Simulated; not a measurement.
Results of a calculation; reference values are marked as such.
The hassium ion Hs5+, configuration [Rn] 5f14 6d3.

Code: a radial shooting solver on a logarithmic mesh with Libxc functionals. Model: Dirac Kohn-Sham, PBE, spin-unpolarised, spherical densities, finite nucleus; open shells fill j = l - 1/2 first; Fermi nuclear charge, rms radius 5.97 fm (estimated from 0.836 A^(1/3) + 0.57 fm).

Energy parts (hartree):
| part | energy |
|---|---|
| total | -42856.0645 |
| kinetic | 58839.2391 |
| electron-nucleus | -116311.7090 |
| Hartree | 15267.3509 |
| exchange-correlation | -650.9455 |

Orbitals (lengths in bohr, moments of r in powers of bohr; r(max) is where P^2 peaks):
| orbital | occ. | eigenvalue (hartree) | r(max) | <r^2> |
|---|---|---|---|---|
| 1s1/2 | 2 | -6377.108 | 0.005810 | 0.0001601 |
| 2s1/2 | 2 | -1274.430 | 0.03715 | 0.002289 |
| 2p1/2 | 2 | -1239.563 | 0.02481 | 0.001497 |
| 2p3/2 | 4 | -914.9949 | 0.03611 | 0.002647 |
| 3s1/2 | 2 | -339.1904 | 0.1064 | 0.01503 |
| 3p1/2 | 2 | -322.3328 | 0.09709 | 0.01319 |
| 3p3/2 | 4 | -244.5265 | 0.1191 | 0.01917 |
| 3d3/2 | 4 | -218.0740 | 0.09031 | 0.01409 |
| 3d5/2 | 6 | -204.1723 | 0.09579 | 0.01562 |
| 4s1/2 | 2 | -96.10915 | 0.2356 | 0.06781 |
| 4p1/2 | 2 | -87.97090 | 0.2300 | 0.06607 |
| 4p3/2 | 4 | -66.13883 | 0.2706 | 0.09053 |
| 4d3/2 | 4 | -53.42124 | 0.2566 | 0.08657 |
| 4d5/2 | 6 | -49.76025 | 0.2673 | 0.09367 |
| 4f5/2 | 6 | -33.03157 | 0.2199 | 0.08149 |
| 4f7/2 | 8 | -31.97169 | 0.2244 | 0.08465 |
| 5s1/2 | 2 | -25.35179 | 0.4721 | 0.2669 |
| 5p1/2 | 2 | -21.80068 | 0.4779 | 0.2790 |
| 5p3/2 | 4 | -15.75210 | 0.5557 | 0.3807 |
| 5d3/2 | 4 | -10.57033 | 0.5784 | 0.4393 |
| 5d5/2 | 6 | -9.69699 | 0.6012 | 0.4773 |
| 6s1/2 | 2 | -5.87641 | 0.9553 | 1.168 |
| 6p1/2 | 2 | -4.67330 | 1.012 | 1.359 |
| 5f5/2 | 6 | -3.71969 | 0.6640 | 0.7293 |
| 5f7/2 | 8 | -3.55359 | 0.6776 | 0.7666 |
| 6p3/2 | 4 | -3.51510 | 1.207 | 1.959 |
| 6d3/2 | 3 | -2.12417 | 1.456 | 3.110 |
| 6d5/2 | 0 | -2.01848 | 1.526 | 3.403 |

The highest occupied level is 6d3/2 at -57.802 eV. Summed over all electrons, <r^2> = 42.97 bohr^2, which gives a Langevin (diamagnetic) susceptibility term of -34 x 10^-6 cm^3/mol. The electron density at the nucleus is 2.46e+07 e/bohr^3.

Time and hardware: the run behind this needed 0.2 s on one thread (processor not recorded).
